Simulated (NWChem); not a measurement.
C2H6BNO; SMILES of its parts OB.CC#N

```xyz
11

B      0.5713     1.6262     0.0258
H      1.1576     1.7450    -1.0519
H      1.3186     1.6943     0.9966
O     -0.6563     2.3123     0.1954
H     -1.0344     2.5480    -0.6538
C     -0.2963    -2.5383     0.0518
C      0.0129    -1.1241     0.0348
N      0.2560     0.0003     0.0213
H     -0.0528    -2.9907    -0.9203
H     -1.3678    -2.6790     0.2546
H      0.2844    -3.0407     0.8388
```
Atoms are numbered in this order, from 1.

Level: PBE0/def2-SVP (NWChem), optimised geometry, unscaled harmonic frequencies. 

```
frequency (cm⁻¹)  IR intensity (km/mol)
----------------  ---------------------
22                                  1.0
85                                  1.0
132                                 6.7
293                                 2.6
352                                50.1
389                                22.1
424                                36.7
548                                22.8
828                                47.2
976                                36.1
980                                16.1
1033                                6.2
1033                                7.4
1063                               50.3
1130                              128.1
1150                              105.5
1231                              167.2
1381                                3.8
1431                               15.9
1434                               15.8
2420                              165.0
2467                               60.7
2483                              168.1
3075                                0.1
3183                                3.0
3184                                3.8
3942                               41.1
```

```json
{
 "zero_point_energy": "52.4 kcal/mol",
 "thermal correction to the enthalpy at 298.15 K (with zero-point energy)": "57.4 kcal/mol",
 "heat capacity Cv": "22.5 cal/(mol K)",
 "entropy at 298.15 K and 1 atm (symmetry number 1)": "83.4 cal/(mol K)",
 "dipole_moment": "7.53 D"
}
```

Rigid rotor and harmonic oscillator; modes under 100 cm⁻¹ make the entropy uncertain.
